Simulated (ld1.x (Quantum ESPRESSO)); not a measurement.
## PBE TM dataset for protactinium (Pa), fully relativistic all-electron reference.

```
Element                 : protactinium
Generator               : ld1.x (Quantum ESPRESSO) 7.5
Type                    : norm-conserving Troullier–Martins (Kleinman–Bylander form)
Functional              : PBE
Relativity              : fully relativistic
Frozen core             : [Xe] 4f14 5d10
Valence charge          : 13
Reference configuration : 5f2 6s2 6p6 6d1 7s1 7p0 (charge +1)
Partial waves           : 6s (bound): rc 1.45 bohr; 6p (bound): rc 3.15 bohr; 6d (bound): rc 3.55 bohr; 5f (bound): rc 1.80 bohr
Local potential         : all-electron potential smoothed inside 1.90 bohr (lloc = -1)
Core correction         : Bessel-smoothed model core inside 1.10 bohr
```

Open shells are filled in proportion to 2j + 1 (rel_dist='average').

Occupied shells without a wave of their own: 7s. They enter only through the test configuration that unscreens the potential, and ld1.x also counts them in the model core charge.

(1) Does this generation succeed?

Results:

(1) No. ld1.x (Quantum ESPRESSO) 7.5 stopped with "run_pseudo: Errors in PS-KS equation": the pseudo-atom solver did not find the valence states with the expected number of nodes, which is the usual sign of a ghost state. Before that it printed "Warning: n=4, l=3 expected 0 nodes, found 1".

Time and hardware: the run behind this lasted 0.94 s of wall time on one thread (processor not recorded).
